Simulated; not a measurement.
Results of a calculation; reference values are marked as such.
Species: Sg I. Configuration: [Rn] 5f14 6d5 7p1 (not the ground configuration). Level of theory: Dirac Kohn-Sham, PBE, spin-unpolarised, spherical densities, finite nucleus; open shells are shared between the two j in proportion to 2j + 1; Fermi nuclear charge, rms radius 5.97 fm (estimated from 0.836 A^(1/3) + 0.57 fm) (a radial shooting solver on a logarithmic mesh with Libxc functionals).

Normalised radial functions P(r) = r R(r) (large component), r in bohr:

r	5f7/2
0.0009264	0.0000
0.001521	0.0000
0.002518	0.0000
0.004168	0.0000
0.006845	0.0001
0.01133	0.0005
0.01876	0.0030
0.03105	0.0163
0.05099	0.0719
0.0844	0.2480
0.1397	0.5545
0.2294	0.5672
0.3798	-0.2736
0.6286	-1.1342
1.041	-0.9003
1.709	-0.3250
2.829	-0.0536
4.682	-0.0031
7.689	0.0000
12.73	0.0000

5f7/2: eigenvalue -28.250 eV, 1 radial node at r = 0.335 bohr, <r> = 0.878 bohr, 90 % of the charge inside 1.36 bohr.

Cost: the calculation behind this needed 0.3 s (wall time) on one thread (processor not recorded).
